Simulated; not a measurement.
The numbers below are computed, except where a source is named.
All-electron atom: the cerium ion Ce4+ in [Xe] (the NIST ground configuration). Code: a radial shooting solver on a logarithmic mesh with Libxc functionals. Model: scalar-relativistic Kohn-Sham, LDA (Slater exchange, Perdew-Wang correlation), spin-polarised, spherical densities, finite nucleus; Fermi nuclear charge, rms radius 4.8771 fm.

Local quantities along the radius. ELF = 1/(1 + alpha^2) is the electron localisation function; alpha = (tau - tau_W)/tau_unif compares the Pauli kinetic energy density with that of the uniform gas (summed over spins); 4 pi r^2 rho is in e/bohr. tau is taken from the large components.

r (bohr)	ELF	alpha	4 pi r^2 rho
0.001721	0.999	0.02517	6.802
0.002278	0.999	0.02700	10.59
0.00299	0.999	0.03002	15.96
0.003956	0.999	0.03508	23.68
0.005234	0.998	0.04352	33.91
0.00687	0.997	0.05762	45.92
0.00909	0.993	0.08427	59.07
0.01193	0.982	0.1359	70.01
0.01579	0.940	0.2523	75.97
0.02072	0.793	0.5112	74.71
0.02742	0.484	1.033	69.03
0.03599	0.324	1.446	67.62
0.04761	0.452	1.102	78.24
0.0625	0.688	0.6735	94.90
0.08269	0.734	0.6020	99.11
0.1085	0.507	0.9854	83.95
0.1436	0.336	1.405	73.55
0.19	0.601	0.8151	83.92
0.2494	0.758	0.5650	80.43
0.33	0.459	1.085	47.61
0.4332	0.225	1.858	30.87
0.5731	0.708	0.6418	36.06
0.7523	0.699	0.6558	28.14
0.9954	0.311	1.488	13.76
1.307	0.461	1.082	8.996
1.729	0.819	0.4698	6.021
2.269	0.731	0.6066	2.204
3.002	0.232	1.820	0.3294
3.941	0.009	10.73	0.01853
5.214	0.000	158.9	0.0002520

On this mesh the ELF has minima near r = 0.036, 0.14, 0.43, 1.1 bohr, which separate the shells, and maxima near 0.00099 (1.00), 0.072 (0.74), 0.25 (0.76), 0.66 (0.77), 1.7 (0.82).

The run behind this took 0.31 s of wall time on one thread of Arm Neoverse N1. The host was shared with other jobs.
